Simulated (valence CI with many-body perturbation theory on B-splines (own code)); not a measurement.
Hs LXXV: electric-dipole lines

Calculated by configuration interaction combined with many-body perturbation theory (CI+MBPT): six valence electrons over a frozen Dirac-Fock core [Ar] 3d10, radial functions for each j: 9 s, 9 p, 8 d, 6 f, 3 g, 1 h, with the one-electron correlation potential Σ1, the two-electron term Σ2, the three-electron term Σ3, Breit, model QED; selected CI, second order for the rest, scaled by the run's own slope (own B-spline code, finite nucleus).

No measured spectrum was set against this ion. As an estimate, large intervals hold to a few tenths of a per cent, small ones and those within an open d or f shell to about a per cent. Among the levels kept, up to 690 cm⁻¹ of a level comes from second order outside the variational space, and about a tenth of that is noise between levels of different J, which matters for small intervals.

Lines 51 to 100 of 167 in falling wavelength, among levels below 1072.9 eV, chosen from the strongest by gf and those to the six lowest levels. Wavelengths and rates use the calculated energies. Electric multipoles are in the length gauge with retardation, E1 and E2 with the static RPA response of the core. Weak lines are less certain than strong ones. Lines between different terms over intervals too small for the method are left out, as are lines whose strength nearly cancels. The highest levels of a list are the least certain.

Levels are named by their leading jj configuration (3d3/2^4 stands for four electrons in 3d with j = 3/2), which in mixed levels can hold well under half, so a name can repeat and another be missing. Letters in brackets count levels of one name in rising energy.

```csv
λ vac (nm),Upper,Lower,A (s⁻¹),S (a.u.)
4.225,(4s^2 4p1/2^2 4d3/2 4d5/2) J=3,(4s^2 4p1/2^2 4p3/2 4d5/2) J=4,2.91e+10,7.58e-03
4.219,(4s^2 4p1/2 4p3/2^2 4d3/2) J=2 [b],(4s^2 4p1/2 4p3/2^3) J=1,4.48e+09,8.31e-04
4.218,(4s^2 4p1/2^2 4p3/2 4f5/2) J=1,(4s^2 4p1/2^2 4p3/2 4d5/2) J=1,7.00e+09,7.78e-04
4.212,(4s^2 4p1/2^2 4d3/2 4f5/2) J=3,(4s^2 4p1/2^2 4p3/2 4f5/2) J=2,1.81e+10,4.68e-03
4.201,(4s^2 4p1/2^2 4d3/2 4f5/2) J=2,(4s^2 4p1/2^2 4d3/2 4d5/2) J=1,3.27e+09,5.97e-04
4.192,(4s^2 4p1/2^2 4p3/2 4f5/2) J=3,(4s^2 4p1/2^2 4p3/2 4d5/2) J=3,2.20e+10,5.59e-03
4.185,(4s^2 4p1/2^2 4d3/2 4f5/2) J=3,(4s^2 4p1/2^2 4p3/2 4f5/2) J=3,2.25e+10,5.70e-03
4.183,(4s^2 4p1/2^2 4d3/2 4d5/2) J=4,(4s^2 4p1/2^2 4p3/2 4d5/2) J=4,7.78e+10,2.53e-02
4.170,(4s^2 4p1/2^2 4d3/2 4d5/2) J=1,(4s^2 4p1/2^2 4p3/2 4d5/2) J=2,5.58e+10,5.99e-03
4.167,(4s^2 4p1/2^2 4d3/2^2) J=0,(4s^2 4p1/2^2 4p3/2 4d3/2) J=1,1.70e+11,6.08e-03
4.166,(4s^2 4p1/2^2 4p3/2 4f5/2) J=2,(4s^2 4p1/2^2 4p3/2 4d5/2) J=3,1.44e+10,2.57e-03
4.151,(4s^2 4p1/2^2 4d3/2 4f5/2) J=1,(4s^2 4p1/2^2 4p3/2 4f5/2) J=1,1.82e+10,1.92e-03
4.139,(4s^2 4p1/2^2 4d3/2 4f5/2) J=4,(4s^2 4p1/2^2 4d3/2 4d5/2) J=4,6.17e+10,1.94e-02
4.130,(4s^2 4p1/2 4p3/2^2 4d3/2) J=2 [a],(4s^2 4p1/2^2 4d3/2 4d5/2) J=1,1.97e+09,3.43e-04
4.128,(4s^2 4p1/2^2 4d3/2 4f5/2) J=2,(4s^2 4p1/2^2 4d3/2 4d5/2) J=2,9.26e+09,1.61e-03
4.120,(4s^2 4p1/2 4p3/2^2 4d3/2) J=3 [b],(4s^2 4p1/2 4p3/2^3) J=2,9.17e+09,2.22e-03
4.120,(4s^2 4p1/2 4p3/2^2 4d3/2) J=2 [b],(4s^2 4p1/2^2 4p3/2 4f5/2) J=1,1.15e+09,1.99e-04
4.120,(4s^2 4p1/2 4p3/2^3) J=1,(4s^2 4p1/2^2 4p3/2 4d5/2) J=1,6.57e+09,6.80e-04
4.106,(4s^2 4p1/2^2 4d3/2 4f5/2) J=1,(4s^2 4p1/2^2 4p3/2 4f5/2) J=2,5.35e+10,5.48e-03
4.099,(4s^2 4p1/2^2 4d3/2 4f5/2) J=4,(4s^2 4p1/2^2 4d3/2 4d5/2) J=3,7.12e+09,2.18e-03
4.077,(4s^2 4p1/2 4p3/2^2 4d3/2) J=2 [c],(4s^2 4p1/2 4p3/2^3) J=2,8.72e+08,1.46e-04
4.076,(4s^2 4p1/2 4p3/2^2 4d3/2) J=2 [b],(4s^2 4p1/2^2 4p3/2 4f5/2) J=2,2.67e+09,4.46e-04
4.064,(4s^2 4p1/2 4p3/2^2 4d3/2) J=3 [b],(4s^2 4p1/2^2 4p3/2 4f5/2) J=4,1.05e+09,2.43e-04
4.059,(4s^2 4p1/2 4p3/2^2 4d3/2) J=2 [a],(4s^2 4p1/2^2 4d3/2 4d5/2) J=2,4.18e+09,6.90e-04
4.032,(4s^2 4p1/2^2 4d3/2 4f5/2) J=2,(4s^2 4p1/2^2 4d3/2 4d5/2) J=3,1.38e+10,2.23e-03
4.021,(4s^2 4p1/2 4p3/2^3) J=2,(4s^2 4p1/2^2 4p3/2 4d5/2) J=1,1.42e+09,2.27e-04
3.981,(4s^2 4p1/2 4p3/2^2 4d3/2) J=2 [c],(4s^2 4p1/2 4p3/2^3) J=1,5.57e+09,8.68e-04
3.966,(4s^2 4p1/2 4p3/2^2 4d3/2) J=2 [a],(4s^2 4p1/2^2 4d3/2 4d5/2) J=3,6.99e+09,1.08e-03
3.946,(4s^2 4p1/2^2 4p3/2 4f5/2) J=2,(4s^2 4p1/2^2 4p3/2 4d5/2) J=2,8.53e+09,1.29e-03
3.932,(4s^2 4p1/2 4p3/2^3) J=2,(4s^2 4p1/2^2 4p3/2 4d5/2) J=3,3.70e+09,5.55e-04
3.932,(4s^2 4p1/2 4p3/2^2 4d3/2) J=3 [a],(4s^2 4p1/2^2 4d3/2 4d5/2) J=3,1.08e+09,2.26e-04
3.918,(4s^2 4p1/2^2 4d3/2 4f5/2) J=3,(4s^2 4p1/2^2 4d3/2 4d5/2) J=2,1.40e+09,2.92e-04
3.906,(4s^2 4p1/2^2 4p3/2 4f5/2) J=1,(4s^2 4p1/2^2 4p3/2 4d5/2) J=2,4.48e+09,3.96e-04
3.893,(4s^2 4p1/2 4p3/2^2 4d3/2) J=2 [c],(4s^2 4p1/2^2 4p3/2 4f5/2) J=1,2.46e+09,3.58e-04
3.888,(4s^2 4p1/2^2 4d3/2 4f5/2) J=1,(4s^2 4p1/2^2 4d3/2 4d5/2) J=1,2.38e+10,2.07e-03
3.866,(4s^2 4p1/2^2 4d3/2 4f5/2) J=3,(4s^2 4p1/2^2 4d3/2 4d5/2) J=4,6.82e+08,1.36e-04
3.862,(4s^2 4p1/2 4p3/2^2 4d3/2) J=4,(4s^2 4p1/2^2 4d3/2 4d5/2) J=4,3.89e+09,9.96e-04
3.831,(4s^2 4p1/2^2 4d3/2 4f5/2) J=3,(4s^2 4p1/2^2 4d3/2 4d5/2) J=3,3.44e+09,6.68e-04
3.821,(4s^2 4p1/2 4p3/2^3) J=1,(4s^2 4p1/2^2 4p3/2 4d5/2) J=2,4.91e+09,4.06e-04
3.736,(4s^2 4p1/2 4p3/2^3) J=2,(4s^2 4p1/2^2 4p3/2 4d5/2) J=2,4.67e+09,6.01e-04
3.687,(4s^2 4p1/2^2 4p3/2 4f5/2) J=4,(4s^2 4p1/2^2 4p3/2 4d5/2) J=4,2.73e+09,6.08e-04
3.591,(4s^2 4p1/2^2 4p3/2 4f7/2) J=3,(4s^2 4p1/2^2 4p3/2 4d5/2) J=3,1.07e+11,1.71e-02
3.572,(4s^2 4p1/2^2 4p3/2 4f7/2) J=4,(4s^2 4p1/2^2 4p3/2 4d5/2) J=3,3.15e+11,6.38e-02
3.527,(4s^2 4p1/2^2 4p3/2 4f7/2) J=2,(4s^2 4p1/2^2 4p3/2 4d5/2) J=1,4.16e+11,4.50e-02
3.426,(4s^2 4p1/2^2 4p3/2 4f7/2) J=3,(4s^2 4p1/2^2 4p3/2 4d5/2) J=2,5.92e+11,8.23e-02
3.351,(4s^2 4p1/2^2 4p3/2 4f7/2) J=5,(4s^2 4p1/2^2 4p3/2 4d5/2) J=4,7.90e+11,1.61e-01
3.347,(4s^2 4p1/2^2 4p3/2 4f7/2) J=3,(4s^2 4p1/2^2 4p3/2 4d5/2) J=4,3.94e+09,5.10e-04
3.331,(4s^2 4p1/2^2 4p3/2 4f7/2) J=4,(4s^2 4p1/2^2 4p3/2 4d5/2) J=4,1.76e+11,2.88e-02
3.305,(4s^2 4p1/2^2 4p3/2 4f7/2) J=2,(4s^2 4p1/2^2 4p3/2 4d5/2) J=2,2.71e+11,2.42e-02
2.899,(4s^2 4p1/2^2 4d5/2^2) J=2,(4s^2 4p1/2^2 4p3/2 4d5/2) J=1,1.13e+12,6.78e-02
```

The calculation behind this took 12 min of wall time on one thread of Intel Xeon at 2.3 GHz. The host was shared with other jobs.
